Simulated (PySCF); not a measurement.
C₃H₄ClFSi, SMILES FC=C=C([SiH3])Cl. Atoms are numbered in the order given.

```xyz
10

F      2.9234     0.0643    -1.2117
C      2.2340    -0.3382    -0.1355
C      0.9486    -0.1261     0.0166
C     -0.3413     0.0148     0.1840
Si    -1.6554    -1.2163    -0.3929
Cl    -1.0038     1.4456     1.0013
H      2.8572    -0.8605     0.5986
H     -2.5697    -0.5292    -1.3451
H     -0.9762    -2.3642    -1.0516
H     -2.4299    -1.6760     0.7924
```
Charge 0, spin multiplicity 1.

Geometry: B3LYP-D3(BJ)/def2-SVP. The structure was generated by enumeration, and PubChem lists no compound with its InChIKey, so it may never have been made.

All values below come from B3LYP/def2-TZVP in PySCF.

ESP charges are fitted to the potential on shells at 1.4 to 2.0 van der Waals radii. Atomic charges (e):

```csv
atom,meta-Löwdin,Mulliken,IAO,ESP fit
F1,-0.25,-0.18,-0.26,-0.10
C2,0.15,?,0.14,-0.08
C3,-0.05,0.04,-0.05,0.06
C4,-0.20,?,-0.28,-0.12
Si5,0.54,?,0.68,0.28
Cl6,-0.06,-0.10,-0.03,-0.06
H7,0.14,?,0.17,0.17
H8,-0.09,-0.03,-0.12,-0.04
H9,-0.09,-0.04,-0.12,-0.05
H10,-0.09,-0.03,-0.12,-0.06
```

**Question.** What belongs in the gaps? (The exact figures need the calculation; the answer reports its results.)

**Answer.** 
- C2, Mulliken: 0.05
- C4, Mulliken: -0.10
- Si5, Mulliken: 0.27
- H7, Mulliken: 0.13

Computed Mayer and Wiberg (Löwdin basis) orders of the bonds:
| bond | Mayer | Wiberg |
|---|---|---|
| F1–C2 | 1.09 | 1.75 |
| C2–C3 | 1.82 | 2.03 |
| C3–C4 | 1.80 | 2.05 |
| C4–Si5 | 0.90 | 1.08 |
| C4–Cl6 | 1.05 | 1.58 |
| C2–H7 | 0.99 | 0.86 |
| Si5–H8 | 0.95 | 0.95 |
| Si5–H9 | 0.95 | 0.95 |
| Si5–H10 | 0.95 | 0.95 |
